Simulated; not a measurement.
Values are calculated unless marked as measured or tabulated.
Question: Level of theory: scalar-relativistic Kohn-Sham, SCAN, spin-polarised, spherical densities, finite nucleus; open shells are filled with parallel spins first (spin-orbit coupling, left out, can overturn this in heavy ions); meta-GGA in the generalised Kohn-Sham scheme; Fermi nuclear charge, rms radius of each element as measured or else 0.836 A^(1/3) + 0.57 fm (a radial shooting solver on a logarithmic mesh with Libxc functionals). Each species is in its NIST ground configuration. Rank Rn, Pb, At, Tl, Po, Bi by radius at which the density is 0.001 e/bohr^3 (bohr), largest first.

Answer: Pb 4.72, Bi 4.72, Po 4.70, At 4.64, Tl 4.57, Rn 4.55.

Timing: 12 timed runs behind this took 0.35 to 0.74 s of wall time each (median 0.51 s), on one thread (processor not recorded).
